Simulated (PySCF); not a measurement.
In vacuum, equivalent nuclei averaged, relativity neglected, one conformer. GFN2-xTB geometry; shielding tensors at PBE0/pcSseg-1 (GIAO); PySCF 2.14.0 with density-fitted response routines.

δ = σ(ref) − σ, references computed at the same level: TMS for 1H, 13C. Acid and N–H amide carbonyl carbons lie up to 10 ppm further downfield in solution (hydrogen bonding). Shifts are as computed. Against solution values, carbons near 30 ppm lie about +3 ppm off and those near 130 ppm about +5 ppm; carbons on Cl a further +6 ppm. Of 1211 compounds with measured shifts, 218 miss one by over three times the rms of a fit or turn the order of signals round; such compounds aren't used in these exercises. Groups on amide-type nitrogens are kept apart (slow C–N rotation). Carbons bonded to Cl come out too deshielded. OH and NH positions are gas-phase values without hydrogen bonding to other molecules.

(1) Order these molecules by the shift of their most shielded carbon, lowest δ first.
A. COc1c([SiH3])ccp1C
B. CCC=O
C. C[SiH2]/C(C=O)=C/C(F)(F)F

(2) How many 13C and 1H signals does each give (equivalence by symmetry and fast rotation, but not about amide C–N or C=N bonds)? `CCC=O`, `C=C(C(N)=O)C(Cl)(Cl)Cl`, `C[SiH2]/C(C=O)=C/C(F)(F)F`, `COc1c([SiH3])ccp1C`

## Answers

(1) C (-2.7 ppm, methyl carbon bonded to Si), B (7.7 ppm, methyl carbon), A (12.7 ppm, methyl carbon bonded to P).

(2) CCC=O: 3 C, 3 H; C=C(C(N)=O)C(Cl)(Cl)Cl: 4 C, 4 H; C[SiH2]/C(C=O)=C/C(F)(F)F: 5 C, 4 H; COc1c([SiH3])ccp1C: 6 C, 5 H.

Cost: 4 timed runs behind this (PBE0/pcSseg-1 NMR shielding; inputs of 10 to 20 atoms) took 5.2 s to 2 min of wall time each, on one thread of various Arm Neoverse and Intel Xeon processors (where recorded). Some hosts were shared with other jobs.
